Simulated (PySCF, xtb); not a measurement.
B(H)3(HNMe2) cation (C2H10BN), SMILES B.N(C)C (of its parts, which are bonded in the computed structure), charge +1, multiplicity 2.

Harmonic wavenumbers (cm⁻¹) from xtb 6.7.1 with GFN2-xTB at its own minimum, in rising order: 104, 171, 206, 249, 326, 373, 408, 729, 760, 841, 961, 1001, 1038, 1074, 1084, 1131, 1162, 1201, 1248, 1296, 1413, 1428, 1453, 1459, 1469, 1473, 2144, 2285, 2644, 3031, 3040, 3052, 3055, 3059, 3062, 3240.

What does PySCF 2.14.0 with PBE-D3(BJ)/def2-SVP give at its own minimum? (An estimate is asked for; the answer gives what the named calculation found.)

116, 214, 250, 308, 358, 397, 621, 736, 761, 790, 913, 984, 1010, 1023, 1093, 1112, 1196, 1204, 1300, 1349, 1376, 1403, 1411, 1419, 1434, 1435, 1962, 2154, 2692, 3003, 3004, 3117, 3118, 3121, 3127, 3333. Paired by order, the mean absolute difference is 50 cm⁻¹ and the zero-point energies are 75.3 and 75.5 kcal/mol.
